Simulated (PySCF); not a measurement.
[Cr(NCH)3]3+ holds Cr(III), d3, at total charge +3. The structure is a model geometry with rigid ligands and bond lengths from ionic radii, not a minimum; coordination trigonal planar, point group D3h, metal–donor distances 1.85 Å.

```
10

Cr    0.000    0.000    0.000
N     1.855    0.000    0.000
C     3.005    0.000    0.000
H     4.085    0.000    0.000
N    -0.927    1.606    0.000
C    -1.502    2.602    0.000
H    -2.042    3.538    0.000
N    -0.927   -1.606    0.000
C    -1.502   -2.602    0.000
H    -2.042   -3.538    0.000
```

Method (PySCF 2.14, density fitting): CASSCF(3,5) with orbitals averaged over all microstates of the shell, strongly contracted NEVPT2 on the averaged canonical orbitals; basis x2c-TZVPall on the metal, x2c-SVPall elsewhere; spin-free X2C; gas phase; spin-orbit coupling by state interaction with the mean-field operator over all roots.

Task: What is the ground state?

Result: 4A2' (S = 3/2, orbital degeneracy 1), orbital occupations from the lowest 0.9 0.9 1.0 0.1 0.1, by NEVPT2.

Task: Where do the spin-allowed transitions within the shell lie?

Result: By NEVPT2: 4E' at 3737 cm⁻¹; 4A1'' at 4945 cm⁻¹; 4A2'' at 5099 cm⁻¹; 4E'' at 7570 cm⁻¹ (1321 nm); 4A2' at 20926 cm⁻¹ (478 nm); 4E'' at 25796 cm⁻¹ (388 nm). The strongest, at 3737 cm⁻¹, has f = 1.8e-04.

Task: Which is the lowest state of another spin?

Result: 2E'' at 11609 cm⁻¹ by NEVPT2; CASSCF alone puts it at 12332 cm⁻¹ above the same ground state.

Task: Give the fitted ligand-field and repulsion parameters.

Result: At CASSCF level (the NEVPT2 levels don't fit a ligand-field model well): orbital energies 0, 0, 998, 11871, 11871 cm⁻¹; B = 976 cm⁻¹; C = 3784 cm⁻¹; B over its free-ion value at the same level 0.845; rms of the fit 240 cm⁻¹; ζ = 243 cm⁻¹ (free ion 278).

Task: What are the magnetic parameters?

Result: The ground multiplet follows a spin Hamiltonian with S = 3/2, g = 1.934, 1.934, 2.001, D = 0.26 cm⁻¹, E/|D| = 0.00 (spin-orbit part alone); the lowest levels hold 100 % of the spin-free ground state. μeff is 3.83 μB at 300 K and 3.79 μB at 10 K; the spin-only value is 3.88 μB.

The geometry is a model, and the complex may not exist in this form. NEVPT2 lifts 4A1'' from 2640 to 4945 cm⁻¹; on the d shell alone such lifts tend to overshoot. NEVPT2 on the d shell alone tends to put d–d bands too high for such charged or covalently bound ions.

The job took 10 s on one thread of AMD EPYC 7R43 64-Core Processor (shared host), with 147 basis functions, launched as `OMP_NUM_THREADS=1 python lf_run.py task.json out`.
